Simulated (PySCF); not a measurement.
**Stretching AtBr**

Set-up: PySCF, scalar-relativistic core potentials, basis sets At def2-SVP with ECP60, Br def2-SVP. Energies in eV from At + Br in their ground configurations at the same level. State: ¹Σ⁺ (singlet), closed shell.

Curves on a restricted Hartree–Fock reference rise too fast on stretching and do not dissociate correctly.

| R (Å) | B3LYP | RHF-CCSD | B97-3 |
| --- | --- | --- | --- |
| 2.237 | -0.414 |  | -0.486 |
| 2.341 | -1.212 | -0.788 | -1.257 |
| 2.445 | -1.653 | -1.245 | -1.672 |
| 2.523 | -1.820 | -1.418 | -1.819 |
| 2.601 | -1.885 | -1.486 | -1.865 |
| 2.679 | -1.875 | -1.478 | -1.838 |
| 2.783 | -1.781 | -1.385 | -1.721 |
| 2.913 | -1.582 | -1.187 | -1.497 |
| 3.069 | -1.281 | -0.893 | -1.172 |
| 3.277 | -0.855 |  | -0.720 |

Task: Put a parabola through the three lowest points of the B3LYP curve and estimate Re, k and ωe (reduced mass 57.36 u; 1 eV/Å² = 0.16022 mdyn/Å; ωe = 1302.8·√(k/μ) cm⁻¹).

Result: Through R = 2.523, 2.601, 2.679 Å the second-order coefficient is 6.16 eV/Å², so Re ≈ 2.630 Å, k ≈ 1.98 mdyn/Å and ωe ≈ 242 cm⁻¹. A polynomial fit of higher order to the unrounded B3LYP energies gives Re = 2.628 Å, k = 1.75 mdyn/Å, ωe = 228 cm⁻¹; anharmonicity and rounding make the difference.

The higher-order fit for each curve: B3LYP: Re = 2.628 Å, ωe = 228 cm⁻¹, De = 1.89 eV; RHF-CCSD: Re = 2.630 Å, ωe = 229 cm⁻¹, De = 1.49 eV; B97-3: Re = 2.607 Å, ωe = 236 cm⁻¹, De = 1.87 eV.

Correlated steps freeze 13 core orbitals. Correlated levels converge slowly with the basis: in double zeta they bind strong bonds too weakly, by up to about 1 eV, and carry superposition errors of some tenths. Spin–orbit coupling is left out, which matters for elements this heavy, above all for dissociation energies. Where the molecule has an RHF reference, its open-shell atoms are computed with UHF.
